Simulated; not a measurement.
Species: CH₂BF₃O₂ (charge 0, singlet). SMILES: B(C(F)(F)F)(O)O

Atoms: O1, B2, O3, C4, F5, F6, F7, H8, H9. Bonds: O1-B2, O1-H8, B2-O3, B2-C4, O3-H9, C4-F5, C4-F6, C4-F7.

Optimised bond lengths (Å) and angles (degrees) at several levels: HF/def2-TZVP with the program; SVWN5/def2-TZVP with the program; r2SCAN/def2-TZVP with the program; PBE0/def2-TZVP with the program; wB97X-V/def2-TZVP with the program.

| coordinate | HF/def2-TZVP | SVWN5/def2-TZVP | r2SCAN/def2-TZVP | PBE0/def2-TZVP | wB97X-V/def2-TZVP |
|---|---|---|---|---|---|
| O1-B2 | 1.336 | 1.342 | ___ | 1.345 | 1.350 |
| O1-H8 | 0.943 | 0.976 | ___ | 0.962 | 0.964 |
| B2-O3 | 1.341 | 1.348 | ___ | 1.351 | 1.357 |
| B2-C4 | 1.624 | 1.604 | ___ | 1.618 | 1.622 |
| O3-H9 | 0.942 | 0.976 | ___ | 0.961 | 0.963 |
| C4-F5 | 1.332 | 1.361 | ___ | 1.357 | 1.362 |
| C4-F6 | 1.320 | 1.340 | ___ | 1.341 | 1.347 |
| B2-O1-H8 | 115.1 | 113.4 | ___ | 113.3 | 113.4 |
| O1-B2-O3 | 122.4 | 122.8 | 122.5 | 122.4 | 122.5 |

Problem. Fill in the missing entries.

Solution. 
- O1-B2, r2SCAN/def2-TZVP: 1.349
- O1-H8, r2SCAN/def2-TZVP: 0.965
- B2-O3, r2SCAN/def2-TZVP: 1.355
- B2-C4, r2SCAN/def2-TZVP: 1.615
- O3-H9, r2SCAN/def2-TZVP: 0.964
- C4-F5, r2SCAN/def2-TZVP: 1.367
- C4-F6, r2SCAN/def2-TZVP: 1.350
- B2-O1-H8, r2SCAN/def2-TZVP: 113.0
